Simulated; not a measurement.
Task: Spin polarisation of the 3d5 shell in Fe3+. Start: [Ar] 3d(up 2.5, down 2.5); electrons of 3d are moved from spin down to spin up, other shells keep equal spins. Calculated with a radial shooting solver on a logarithmic mesh with Libxc functionals: scalar-relativistic Kohn-Sham, PBE, spin-polarised, spherical densities, point nucleus. Estimate the energy gained and the exchange splitting at a moment of 5 Bohr magnetons.

Result: At moment 5 the spin-polarisation energy is -6.965 eV and the 3d exchange splitting 5.618 eV, that is 1.124 eV per Bohr magneton; E = -I m^2/4 would give I = 1.114 eV.

Timing: of two timed runs behind this, the shorter needed 0.14 s of wall time and the longer 0.15 s, on one thread (processor not recorded).
